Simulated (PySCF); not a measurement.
# A survey of 17O NMR shifts

[PySCF: geometry: GFN2-xTB; shielding tensors at PBE0/pcSseg-1 (GIAO); non-relativistic; a single conformation; fast rotation and ring inversion assumed for equivalent nuclei; no solvent]

Shieldings were converted by a linear fit to measured shifts: 17O: δ = 266.70 − 0.911σ (rms 10.7 ppm, 155 shifts, 12.2 ppm with the 3 outliers that the fit left out vs liquid water, solution or neat liquid). Occasional misses reach two or three times the rms, and more in compound classes unlike the fitted ones.

Q: Give the 17O shifts of `COc1pccs1`, `C=C[C@@H](OC)[C@H](C#N)O[SiH3]`, `COC(=O)C1CC1`, `CO[Si@H](O)Cn1cccc1`, `O=[P@]1(C(F)(F)F)C=C[C@H](F)C=C1`.

A: 
```tsv
compound	environment	δ (ppm)
COc1pccs1	ether oxygen	90.2
[CH2:1]=[CH:2][C@@H:3]([O:4][CH3:5])[C@H:6]([C:7]#[N:8])[O:9][SiH3:10]	O4: ether oxygen	-10.4
[CH2:1]=[CH:2][C@@H:3]([O:4][CH3:5])[C@H:6]([C:7]#[N:8])[O:9][SiH3:10]	O9: oxygen bonded to C, Si	-25.9
[CH3:1][O:2][C:3](=[O:4])[CH:5]1[CH2:6][CH2:7]1	O4: ester carbonyl oxygen	321.6
[CH3:1][O:2][C:3](=[O:4])[CH:5]1[CH2:6][CH2:7]1	O2: ester alkoxy oxygen	137.7
[CH3:1][O:2][Si@H:3]([OH:4])[CH2:5][n:6]1[cH:7][cH:8][cH:9][cH:10]1	O4: oxygen bonded to Si, H	-1.8
[CH3:1][O:2][Si@H:3]([OH:4])[CH2:5][n:6]1[cH:7][cH:8][cH:9][cH:10]1	O2: oxygen bonded to C, Si	-20.4
O=[P@]1(C(F)(F)F)C=C[C@H](F)C=C1	P=O oxygen	32.9
```

Time and hardware: 5 timed runs behind this (PBE0/pcSseg-1 NMR shielding; inputs of 12 to 21 atoms) needed 14 s to 2.3 min of wall time each (median 47 s), on one thread of Arm Neoverse V1 or Intel Xeon 6975P-C (where recorded). Some hosts were shared with other jobs, which can slow a run.
